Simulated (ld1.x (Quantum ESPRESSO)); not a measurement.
## iron: ultrasoft pseudisation with LDA (PZ), scalar-relativistic reference atom.

Fe, ultrasoft, made with ld1.x (Quantum ESPRESSO) 7.5 (LDA (PZ), scalar-relativistic). Core [Ne], reference 3s2 3p6 3d6 4s1.5 4p0 (charge +0.5). Waves: 3s (bound): rcut 1.30, rcutus 1.50 bohr; 4s (bound): rcut 1.30, rcutus 1.50 bohr; 3p (bound): rc 1.20 bohr; 4p (bound, empty): rc 1.20 bohr; 3d (bound): rcut 1.60, rcutus 2.05 bohr; 3d channel at 1.1 Ry: rcut 1.60, rcutus 2.05 bohr. Local part: all-electron potential smoothed inside 2.00 bohr (lloc = -1). Core correction: a·sin(br)/r model core, default radius (core density twice the valence density). Augmentation charge: built from norm-conserving waves at rcut, not smoothed further.

All-electron outer shells of the reference configuration (LDA (PZ), scalar-relativistic, ld1.x):

```csv
shell,level (eV),outermost node (bohr),outermost maximum (bohr)
2p,-702.06,–,0.18
3s,-97.62,0.33,0.70
3p,-64.04,0.30,0.72
3d,-11.83,–,0.71
4s,-8.94,1.00,2.32
4p,-4.34,1.10,3.02
```

Q: Does the generator finish with these settings?

A: No. ld1.x (Quantum ESPRESSO) 7.5 stopped with "run_pseudo: Errors in PS-KS equation": the pseudo-atom solver did not find the valence states with the expected number of nodes, which is the usual sign of a ghost state. Before that it printed "Warning: n=2, l=0 expected 1 nodes, found 2".

Time and hardware: the run behind this lasted 0.61 s of wall time on one thread (processor not recorded).
